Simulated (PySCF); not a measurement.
## Rn: excitation energy

Rn [Rn] (1S) → Rn [Xe] 4f14 5d10 6s1 6p6 6d1 (3D), as a difference of total energies. Computed with PySCF 2.14 in aug-cc-pwCVDZ-PP with ECP60MDF (6s5p4d1f, 48 functions), with scalar relativity through the core potential. Correlated levels: valence: 5s2 5p6 5d10 frozen; valence and next inner shell: nothing frozen outside the core potential. The calculations carry no spin-orbit coupling.

```csv
method,excitation energy (eV)
UHF,28.149
LDA,25.858
PBE,25.514
PBE0,26.303
r2SCAN,26.154
HSE06,26.234
LC-wPBE,27.010
BP86,25.539
TPSS,25.685
MP2 (valence),27.094
SCS-MP2 (valence),26.829
MP2 (valence and next inner shell),26.756
SCS-MP2 (valence and next inner shell),26.507
```

How much does correlation contribute at MP2 (valence and next inner shell)?

26.756 − (28.149) = -1.393 eV, measured against UHF.

The upper state lies above the first ionisation limit, where it may autoionise and the basis confines it.

The promoted electron is Rydberg-like, and one or two diffuse shells describe it only roughly, which tends to raise the upper state.

In the upper state the promoted electron has a positive orbital energy at LDA, PBE, PBE0, r2SCAN, HSE06, BP86, TPSS, so the basis confines it.
